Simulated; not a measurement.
`B[SiH](Cl)BN` + CH₄ → `B[SiH](C)Cl` + `BN` at 298.15 K and 1 bar (formal exchange of groups at the Si–B bond).

Computed with an electronic-structure code on PBE0-D4/def2-TZVP structures; ΔE is electronic, products minus reactants. CCSD(T)/CBS adds triple-zeta CCSD(T) − MP2 to the extrapolated MP2 energy (def2 sets, frozen cores). This one scheme is used for every species. One conformer a species, not always the lowest.

| species | CCSD(T)/CBS energy (Eh) | H − E (kJ/mol) | S (J/(mol·K)) |
| --- | --- | --- | --- |
| `B[SiH](Cl)BN` | -856.81167 | 210.8 | 365.3 |
| CH₄ | -40.46206 | 127.4 | 186.2 |
| `B[SiH](C)Cl` | -815.33808 | 197.2 | 342.4 |
| `BN` | -81.93499 | 137.2 | 228.1 |

H − E and S are ideal-gas, rigid-rotor, harmonic terms from PBE0-D4/def2-TZVP, for one conformer and one mirror image of each species. 1 Eh = 2625.50 kJ/mol, R = 8.31446 J/(mol·K).

Q: By hand: ΔE, ΔH, ΔS and ΔG.

A: ΔE = (-815.33808) + (-81.93499) − (-856.81167) − (-40.46206) = 0.00066 Eh = 1.7 kJ/mol. Δ(H − E) = 197.2 + 137.2 − 210.8 − 127.4 = -3.8, so ΔH = -2.1 kJ/mol. ΔS = 342.4 + 228.1 − 365.3 − 186.2 = 19.0 J/(mol·K). ΔG = -2.1 − 298.15 × (19.0)/1000 = -7.8 kJ/mol.

Q: By hand: the equilibrium constant, and the temperature at which ΔG would vanish if ΔH and ΔS stayed fixed.

A: log₁₀ K = −ΔG/(RT ln 10) = 1.4. ΔH and −TΔS have one sign here, so there is no such temperature.

TΔS isn't small against ΔH here. A doubt of 5 kJ/mol in ΔE shifts log₁₀ K by 0.9 here. Other conformers and mirror images would add mixing entropy, several J/(mol·K) or more a flexible species. These are equilibria of isolated gas molecules and say nothing of rates. Largest T1 diagnostic: 0.013 (customary marks: 0.02 for closed shells, 0.045 for open ones).

Wall times of runs on species here (5 to 11 atoms): PBE0-D4/def2-TZVP relaxation (4 runs), 0.85 to 86 s each; PBE0-D4/def2-TZVP vibrational analysis (4 runs), 1.7 s to 5.3 min each. They ran on 2 to 4 threads of Arm Neoverse V2 or Intel Xeon at 2.8 GHz (where recorded). Some hosts were shared, and the program was a development build.
